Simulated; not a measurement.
All-electron atom: the rubidium ion Rb2+ in [Ar] 3d10 4s1 4p5 5s1 (not the ground configuration). Calculated with a radial shooting solver on a logarithmic mesh with Libxc functionals: scalar-relativistic Kohn-Sham, PBE, spin-polarised, spherical densities, finite nucleus; open shells are filled with parallel spins first (spin-orbit coupling, left out, can overturn this in heavy ions); Fermi nuclear charge, rms radius 4.2036 fm.

Normalised radial functions P(r) = r R(r), r in bohr:

r,4s up,4p down,4d up
0.00369,0.0764,0.0030,0.0000
0.004262,0.0857,0.0039,0.0000
0.004883,0.0954,0.0050,0.0000
0.005639,0.1063,0.0065,0.0000
0.006512,0.1178,0.0084,0.0001
0.007521,0.1299,0.0109,0.0001
0.008686,0.1421,0.0141,0.0002
0.01003,0.1542,0.0181,0.0002
0.01149,0.1651,0.0230,0.0003
0.01327,0.1753,0.0294,0.0005
0.01533,0.1834,0.0374,0.0008
0.0177,0.1884,0.0474,0.0011
0.02044,0.1890,0.0597,0.0017
0.02361,0.1838,0.0746,0.0025
0.02705,0.1723,0.0912,0.0036
0.03124,0.1517,0.1118,0.0052
0.03608,0.1211,0.1353,0.0076
0.04167,0.0797,0.1614,0.0110
0.04812,0.0276,0.1892,0.0156
0.05513,-0.0305,0.2157,0.0217
0.06367,-0.0989,0.2419,0.0303
0.07353,-0.1695,0.2632,0.0418
0.08492,-0.2356,0.2756,0.0569
0.09807,-0.2881,0.2744,0.0760
0.1133,-0.3169,0.2547,0.0998
0.1298,-0.3131,0.2154,0.1265
0.1499,-0.2686,0.1493,0.1589
0.1731,-0.1790,0.0583,0.1943
0.1999,-0.0484,-0.0530,0.2307
0.2308,0.1100,-0.1748,0.2645
0.2666,0.2736,-0.2923,0.2917
0.3054,0.4062,-0.3826,0.3067
0.3527,0.4928,-0.4374,0.3061
0.4073,0.4976,-0.4335,0.2840
0.4704,0.4060,-0.3608,0.2371
0.5433,0.2209,-0.2198,0.1644
0.6225,-0.0199,-0.0343,0.0732
0.7189,-0.3088,0.1964,-0.0435
0.8302,-0.5878,0.4331,-0.1746
0.9588,-0.8120,0.6440,-0.3119
1.107,-0.9475,0.8005,-0.4452
1.279,-0.9765,0.8828,-0.5618
1.465,-0.9090,0.8847,-0.6449
1.692,-0.7616,0.8115,-0.6942
1.954,-0.5749,0.6807,-0.6992
2.257,-0.3898,0.5217,-0.6615
2.606,-0.2360,0.3645,-0.5887
3.01,-0.1264,0.2307,-0.4919
3.448,-0.0619,0.1351,-0.3887
3.983,-0.0249,0.0672,-0.2785
4.599,-0.0084,0.0287,-0.1811
5.312,-0.0023,0.0104,-0.1059
6.134,-0.0005,0.0031,-0.0548
7.085,-0.0001,0.0008,-0.0244
8.117,0.0000,0.0002,-0.0096
9.374,0.0000,0.0000,-0.0030
10.83,0.0000,0.0000,-0.0007

4s up: eigenvalue -57.550 eV, 3 radial nodes at r = 0.0514, 0.209, 0.616 bohr, <r> = 1.39 bohr, 90 % of the charge inside 2.03 bohr. 4p down: eigenvalue -37.793 eV, 2 radial nodes at r = 0.187, 0.637 bohr, <r> = 1.59 bohr, 90 % of the charge inside 2.36 bohr. 4d up (empty): eigenvalue -17.156 eV, 1 radial node at r = 0.683 bohr, <r> = 2.29 bohr, 90 % of the charge inside 3.54 bohr.

Run time: the run behind this took 0.2 s on one thread of Arm Neoverse V2. The host was shared with other jobs, which can slow a run.
